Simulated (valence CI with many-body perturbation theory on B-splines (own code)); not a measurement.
Cm LXVI: electric-dipole lines

Computed by configuration interaction combined with many-body perturbation theory (CI+MBPT): three valence electrons over a frozen Dirac-Fock core [Ar] 3d10, radial functions for each j: 11 s, 11 p, 10 d, 8 f, 5 g, 2 h, with the one-electron correlation potential Σ1, the two-electron term Σ2, the three-electron term Σ3, Breit, model QED; selected CI, second order for the rest, scaled by the run's own slope (own B-spline code, finite nucleus).

No measured spectrum was set against this ion. As an estimate, large intervals hold to a few tenths of a per cent, small ones and those within an open d or f shell to about a per cent.

Lines 101 to 150 of 554 in falling wavelength, among levels below 136.36 Ry, chosen from the strongest by gf and those to the six lowest levels. Wavelengths and rates use the calculated energies. Electric multipoles are in the length gauge, E1 and E2 with the static RPA response of the core. Weak lines are less certain than strong ones. Lines between different terms over intervals too small for the method are left out, as are lines whose strength nearly cancels. Where a level lies close to another of its J and parity, the split of strength between their lines is uncertain. The highest levels of a list are the least certain.

Levels are named by their leading jj configuration (3d3/2^4 stands for four electrons in 3d with j = 3/2), which in mixed levels can hold well under half, so a name can repeat and another be missing. Letters in brackets count levels of one name in rising energy.

| λ vac (Å) | Upper | Lower | A (s⁻¹) | S (a.u.) |
| --- | --- | --- | --- | --- |
| 44.07 | (4s 4d3/2 4f7/2) J=11/2 | (4s 4d3/2 4d5/2) J=9/2 | 2.75e+11 | 1.39e-01 |
| 44.01 | (4s 4p3/2 4f7/2) J=5/2 [a] | (4s 4p3/2 4d5/2) J=5/2 [a] | 1.77e+11 | 4.48e-02 |
| 43.98 | (4p1/2 4p3/2 4f7/2) J=11/2 | (4p1/2 4p3/2 4d5/2) J=9/2 | 4.23e+11 | 2.13e-01 |
| 43.78 | (4p1/2 4p3/2 4f7/2) J=9/2 [b] | (4p1/2 4p3/2 4d5/2) J=9/2 | 1.46e+11 | 6.03e-02 |
| 43.77 | (4p1/2 4p3/2 4f7/2) J=9/2 [a] | (4p1/2 4p3/2 4d5/2) J=7/2 [a] | 5.43e+11 | 2.25e-01 |
| 43.39 | (4s 4p3/2 4f7/2) J=11/2 | (4s 4p3/2 4d5/2) J=9/2 | 5.34e+11 | 2.58e-01 |
| 43.14 | (4p1/2 4p3/2 4f7/2) J=3/2 | (4p1/2 4p3/2 4d5/2) J=3/2 [a] | 2.12e+11 | 3.36e-02 |
| 43.11 | (4p1/2 4p3/2 4f7/2) J=7/2 [c] | (4p1/2 4p3/2 4d5/2) J=7/2 [a] | 1.22e+11 | 3.84e-02 |
| 43.10 | (4p1/2 4p3/2 4f7/2) J=5/2 [b] | (4p1/2 4p3/2 4d5/2) J=5/2 [a] | 1.37e+11 | 3.25e-02 |
| 42.87 | (4s 4p3/2 4f7/2) J=9/2 [c] | (4s 4p3/2 4d5/2) J=7/2 [a] | 2.56e+11 | 9.94e-02 |
| 42.46 | (4s 4p3/2 4f7/2) J=9/2 [b] | (4s 4p3/2 4d5/2) J=9/2 | 1.88e+11 | 7.10e-02 |
| 42.17 | (4s 4p1/2 4d5/2) J=5/2 [a] | (4s 4p1/2 4p3/2) J=3/2 [b] | 1.13e+10 | 2.52e-03 |
| 41.75 | (4s 4d3/2 4d5/2) J=7/2 [b] | (4s 4p3/2 4d3/2) J=5/2 [b] | 1.43e+11 | 4.10e-02 |
| 41.60 | (4s 4p3/2 4d5/2) J=3/2 [a] | (4s 4p3/2^2) J=3/2 | 3.50e+11 | 4.97e-02 |
| 41.36 | (4s 4d5/2^2) J=5/2 | (4s 4p3/2 4d5/2) J=3/2 [b] | 4.81e+11 | 1.01e-01 |
| 41.23 | (4s 4d5/2 4f5/2) J=11/2 | (4s 4p3/2 4f7/2) J=9/2 [b] | 3.35e+11 | 1.39e-01 |
| 41.15 | (4s 4p3/2 4f7/2) J=5/2 [b] | (4s 4p3/2 4d5/2) J=5/2 [a] | 1.38e+11 | 2.84e-02 |
| 41.01 | (4p1/2 4d3/2 4d5/2) J=7/2 [a] | (4p1/2 4p3/2 4d3/2) J=7/2 | 1.69e+11 | 4.61e-02 |
| 40.73 | (4p1/2 4d5/2^2) J=3/2 | (4p1/2 4p3/2 4d5/2) J=1/2 | 5.85e+11 | 7.81e-02 |
| 40.72 | (4s 4d3/2 4d5/2) J=5/2 [b] | (4s 4p3/2 4d3/2) J=5/2 [b] | 2.46e+11 | 4.92e-02 |
| 40.72 | (4s 4d5/2^2) J=3/2 | (4s 4p3/2 4d5/2) J=5/2 [b] | 2.56e+11 | 3.41e-02 |
| 40.63 | (4p1/2 4d3/2 4d5/2) J=9/2 | (4p1/2 4p3/2 4d3/2) J=7/2 | 1.66e+11 | 5.50e-02 |
| 40.61 | (4s 4d5/2 4f5/2) J=5/2 [b] | (4s 4p3/2 4f5/2) J=3/2 [b] | 3.75e+11 | 7.45e-02 |
| 40.60 | (4p1/2 4d5/2^2) J=5/2 | (4p1/2 4p3/2 4d5/2) J=3/2 [b] | 5.54e+11 | 1.10e-01 |
| 40.54 | (4s 4d5/2 4f5/2) J=9/2 [b] | (4s 4p3/2 4f5/2) J=7/2 [b] | 1.34e+12 | 4.42e-01 |
| 40.53 | (4s 4d5/2^2) J=9/2 | (4s 4p3/2 4d5/2) J=7/2 [b] | 7.41e+11 | 2.44e-01 |
| 40.52 | (4s 4d5/2^2) J=7/2 | (4s 4p3/2 4d5/2) J=5/2 [b] | 1.77e+12 | 4.64e-01 |
| 40.38 | (4p1/2 4d3/2 4d5/2) J=5/2 [b] | (4p1/2 4p3/2 4d3/2) J=5/2 [b] | 1.88e+11 | 3.67e-02 |
| 40.33 | (4s 4d5/2 4f5/2) J=3/2 [b] | (4s 4p3/2 4f5/2) J=3/2 [b] | 3.52e+11 | 4.56e-02 |
| 40.28 | (4s 4d3/2 4d5/2) J=7/2 [a] | (4s 4p3/2 4d3/2) J=7/2 | 1.50e+11 | 3.87e-02 |
| 40.26 | (4p1/2 4d5/2^2) J=7/2 | (4p1/2 4p3/2 4d5/2) J=7/2 [b] | 1.14e+11 | 2.95e-02 |
| 40.24 | (4p1/2 4d5/2^2) J=7/2 | (4p1/2 4p3/2 4d5/2) J=5/2 [b] | 1.80e+12 | 4.64e-01 |
| 40.21 | (4p1/2 4d5/2^2) J=9/2 | (4p1/2 4p3/2 4d5/2) J=7/2 [b] | 1.45e+12 | 4.65e-01 |
| 40.16 | (4p1/2 4p3/2 4d5/2) J=5/2 [a] | (4p1/2 4p3/2^2) J=5/2 | 2.75e+11 | 5.27e-02 |
| 40.15 | (4s 4d5/2 4f5/2) J=7/2 [b] | (4s 4p3/2 4f5/2) J=5/2 [b] | 6.99e+11 | 1.79e-01 |
| 40.10 | (4s 4d5/2^2) J=3/2 | (4s 4p3/2 4d5/2) J=3/2 [b] | 4.94e+11 | 6.29e-02 |
| 40.01 | (4p1/2 4p3/2 4d5/2) J=3/2 [a] | (4p1/2 4p3/2^2) J=3/2 | 4.89e+11 | 6.18e-02 |
| 39.90 | (4s 4p1/2 4d5/2) J=5/2 [a] | (4s 4p1/2 4p3/2) J=5/2 | 3.24e+10 | 6.09e-03 |
| 39.89 | (4p1/2 4d5/2^2) J=5/2 | (4p1/2 4p3/2 4d5/2) J=7/2 [b] | 2.15e+11 | 4.03e-02 |
| 39.88 | (4s 4d5/2 4f7/2) J=9/2 | (4s 4p3/2 4f7/2) J=9/2 [b] | 5.32e+11 | 1.67e-01 |
| 39.79 | (4s 4d3/2 4d5/2) J=1/2 | (4s 4p3/2 4d3/2) J=1/2 [b] | 7.52e+11 | 4.68e-02 |
| 39.77 | (4p1/2 4d3/2 4d5/2) J=5/2 [a] | (4p1/2 4p3/2 4d3/2) J=3/2 [a] | 2.29e+11 | 4.27e-02 |
| 39.76 | (4s 4d3/2 4d5/2) J=5/2 [b] | (4s 4p3/2 4d3/2) J=3/2 [b] | 2.02e+11 | 3.76e-02 |
| 39.75 | (4s 4d3/2^2) J=5/2 | (4p1/2 4p3/2^2) J=5/2 | 1.89e+11 | 3.52e-02 |
| 39.72 | (4s 4p1/2 4d5/2) J=3/2 | (4s 4p1/2 4p3/2) J=1/2 | 7.29e+11 | 9.02e-02 |
| 39.69 | (4s 4p1/2 4d5/2) J=5/2 [b] | (4s 4p1/2 4p3/2) J=3/2 [b] | 6.92e+11 | 1.28e-01 |
| 39.68 | (4p1/2 4d3/2 4d5/2) J=7/2 [a] | (4p1/2 4p3/2 4d3/2) J=5/2 [a] | 2.87e+11 | 7.08e-02 |
| 39.66 | (4s 4d5/2 4f7/2) J=13/2 | (4s 4p3/2 4f7/2) J=11/2 | 9.24e+11 | 3.98e-01 |
| 39.63 | (4s 4d5/2 4f5/2) J=5/2 [b] | (4s 4p3/2 4f5/2) J=5/2 [b] | 2.58e+11 | 4.76e-02 |
| 39.55 | (4s 4d3/2 4d5/2) J=7/2 [a] | (4s 4p3/2 4d3/2) J=5/2 [a] | 1.30e+11 | 3.17e-02 |

Run time: the calculation behind this took 1.9 min of wall time on one thread of Arm Neoverse V1. The host was shared, so the time is rough.
